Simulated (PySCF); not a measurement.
Geometry (Å), atoms numbered from 1 in this order:
```xyz
12

Cu    0.0678   -0.3432   -0.8719
N     0.0751   -0.4378    0.9502
C     0.0722   -0.4907    2.1055
C     0.0671   -0.5592    3.5507
H     0.0510   -1.6100    3.8751
H    -0.8237   -0.0518    3.9489
H     0.9668   -0.0735    3.9560
O     0.0679   -0.3637   -2.6507
C    -0.0739    0.7104   -3.4893
H    -1.0344    1.2681   -3.3722
H    -0.0497    0.3878   -4.5545
H     0.7293    1.4810   -3.3967
```

- NMR shieldings at B3LYP/pcSseg-1 (pcSseg-2 on Cu)/GIAO
- PBE0-D3(BJ)/def2-SVP geometry
- program: PySCF
- fast rotation and ring inversion assumed for equivalent nuclei, non-relativistic, one computed conformer, gas phase

Shifts are taken against calculated references (same method and geometry level): TMS for ¹³C (179.24 ppm), ¹H (31.38 ppm); ¹⁵N (263.54 ppm) against NH3; ¹⁷O (334.04 ppm) against H2O.

| atoms | nucleus | count | δ (ppm) |
| --- | --- | --- | --- |
| C9 | ¹³C | 1 | 61.4 |
| C4 | ¹³C | 1 | 1.2 |
| N2 | ¹⁵N | 1 | ? |
| H10/H11/H12 | ¹H | 3 | ? |
| O8 | ¹⁷O | 1 | -8.2 |
| H5/H6/H7 | ¹H | 3 | 2.14 |
| C3 | ¹³C | 1 | 111.3 |

Fill in the missing shifts.

Answers


- H10/H11/H12: 3.99 ppm, hydrogen on a carbon bonded to O
- N2: 233.4 ppm, nitrogen bonded to C, Cu

Shifts are as computed, not scaled to solution data. Of 1309 compounds with measured shifts, 239 miss one by over three times the rms of a fit or turn the order of signals round; such compounds aren't used in these exercises. Experimental scales use liquid or dissolved standards, which lie at an offset from isolated NH3 (liquid NH3: subtract about 20 ppm) and H2O (liquid H2O: subtract about 36 ppm). Unscaled 15N shifts of sp2 nitrogen come out 20 to 40 ppm too high even then.

Run time: the B3LYP/pcSseg-1 Cu:pcSseg-2 NMR shielding run behind this (12 atoms in its input) took 24 s (wall time) on one thread of Arm Neoverse V2, with a peak memory of 1 GiB. The host was shared with other jobs.
